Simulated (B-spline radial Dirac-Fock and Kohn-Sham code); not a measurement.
## Subshell cross sections of Ni³⁺, photon energy 477 eV

System: Ni³⁺, 1s2 2s2 2p6 3s2 3p6 3d7.

The computed values come from a radial atomic solver: independent-particle photoionisation in a Dirac-Hartree-Slater potential with a Latter tail, all multipoles, thresholds from Dirac-Fock ΔSCF. The asymmetry parameter β is from the dipole term alone. Kinetic energies are from the vacuum level. Open shells are spread statistically over j, without multiplet splitting.

```csv
subshell,electrons,binding (eV),kinetic (eV),σ (kb),β
M1 (3s),2,171.6,305.4,91.1,2.00
M2 (3p1/2),2,126.9,350.1,116,1.60
M3 (3p3/2),4,124.7,352.3,230,1.60
M4 (3d3/2),2.8,55.29,421.7,87.8,1.23
M5 (3d5/2),4.2,55.00,422.0,130,1.23
```

Branching ratios of the spin-orbit partners (statistical value in brackets): 3p 1.99 (2.00), 3d 1.48 (1.50).

Run: 4.3 s of CPU time on 1 thread of Neoverse-N1 (shared host), peak memory 0.42 GiB.
